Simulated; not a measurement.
All-electron atom: Fm78+ in [Ar] 3d4.

All-electron calculation, scalar-relativistic Kohn-Sham, exchange-only LDA, spin-polarised, spherical densities, point nucleus; open shells are filled with parallel spins first (spin-orbit coupling, left out, can overturn this in heavy ions). Program: a radial shooting solver on a logarithmic mesh with Libxc functionals.

Energy parts (eV):
total: -749497.88
kinetic: 959404.86
electron-nucleus: -1779146.90
Hartree: 77943.22
exchange: -7699.06

Orbitals (lengths in bohr, moments of r in powers of bohr):
1s up: occ. 1; eigenvalue (eV) -149440.5; <1/r> 144.9
1s down: occ. 1; eigenvalue (eV) -149439.6; <1/r> 144.9
2s up: occ. 1; eigenvalue (eV) -34020.46; <1/r> 34.31
2s down: occ. 1; eigenvalue (eV) -33992.81; <1/r> 34.33
2p up: occ. 3; eigenvalue (eV) -28556.26; <1/r> 27.04
2p down: occ. 3; eigenvalue (eV) -28531.05; <1/r> 27.06
3s up: occ. 1; eigenvalue (eV) -12955.94; <1/r> 13.08
3s down: occ. 1; eigenvalue (eV) -12918.91; <1/r> 13.05
3p up: occ. 3; eigenvalue (eV) -11419.55; <1/r> 11.07
3p down: occ. 3; eigenvalue (eV) -11384.42; <1/r> 11.05
3d up: occ. 4; eigenvalue (eV) -10419.72; <1/r> 10.16
3d down: occ. 0; eigenvalue (eV) -10376.75; <1/r> 10.15

The highest occupied level is 3d up at -10419.7 eV. The density falls to 0.001 e/bohr^3 at r = 0.44 bohr. For comparison, the ionisation energy in NIST's Atomic Spectra Database is 10660 eV (theoretical). In exact Kohn-Sham theory the highest level is minus the ionisation energy, but local and semilocal functionals leave it too shallow, through self-interaction and a potential that decays too fast; potentials with the right tail come closer. Spin moment in Bohr magnetons: 4.

The run behind this needed 0.14 s of wall time on one thread (processor not recorded).
